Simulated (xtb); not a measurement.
xtb input (GFN1-xTB):

```bash
xtb mol.xyz --gfn 1 --sp --chrg 1 --uhf 0
```
mol.xyz:
```
2

Zn    -0.00000000    -0.00000000    -0.39802834
F      0.00000000     0.00000000     1.32676115
```

End of the output:

```
         :::::::::::::::::::::::::::::::::::::::::::::::::::::
         ::                     SUMMARY                     ::
         :::::::::::::::::::::::::::::::::::::::::::::::::::::
         :: total energy              -5.375519526956 Eh    ::
         :: gradient norm              0.035345649811 Eh/a0 ::
         :: HOMO-LUMO gap              2.246135909248 eV    ::
         ::.................................................::
         :: SCC energy                -5.378473977865 Eh    ::
         :: -> electrostatic           0.167540756330 Eh    ::
         :: repulsion energy           0.003102431309 Eh    ::
         :: dispersion energy         -0.000147980400 Eh    ::
         :: halogen bond corr.         0.000000000000 Eh    ::
         :: add. restraining           0.000000000000 Eh    ::
         :: total charge               1.000000000000 e     ::
         :::::::::::::::::::::::::::::::::::::::::::::::::::::

           -------------------------------------------------
          |                Property Printout                |
           -------------------------------------------------

    * Orbital Energies and Occupations

         #    Occupation            Energy/Eh            Energy/eV
      -------------------------------------------------------------
         1        2.0000           -1.1076021             -30.1394
         2        2.0000           -0.8351976             -22.7269
         3        2.0000           -0.8159459             -22.2030
         4        2.0000           -0.8159459             -22.2030 (HOMO)
         5                         -0.7334019             -19.9569 (LUMO)
         6                         -0.5313947             -14.4600
         7                         -0.5313947             -14.4600
         8                         -0.3979849             -10.8297
      -------------------------------------------------------------
                  HL-Gap            0.0825440 Eh            2.2461 eV
             Fermi-level           -0.7746739 Eh          -21.0799 eV

  Mulliken/CM5 charges         n(s)   n(p)   n(d)
     1Zn    1.10176  1.17753   0.635  0.264  0.000
     2F    -0.10176 -0.17753   1.851  5.251  0.000

Wiberg/Mayer (AO) data.
largest (>0.10) Wiberg bond orders for each atom

 ---------------------------------------------------------------------------
     #   Z sym  total        # sym  WBO       # sym  WBO       # sym  WBO
 ---------------------------------------------------------------------------
     1  30 Zn   1.369 --     2 F    1.369
     2   9 F    1.369 --     1 Zn   1.369
 ---------------------------------------------------------------------------

Topologies differ in total number of bonds
Writing topology from bond orders to xtbtopo.mol

 dipole moment from electron density (au)
     X       Y       Z
Note: The following floating-point exceptions are signalling: IEEE_DENORMAL
normal termination of xtb
  -0.0000   0.0000  -1.6501  total (Debye):    4.194

           -------------------------------------------------
          | TOTAL ENERGY               -5.375519526956 Eh   |
          | GRADIENT NORM               0.035345649811 Eh/α |
          | HOMO-LUMO GAP               2.246135909248 eV   |
           -------------------------------------------------

------------------------------------------------------------------------
------------------------------------------------------------------------
 total:
 SCF:
```
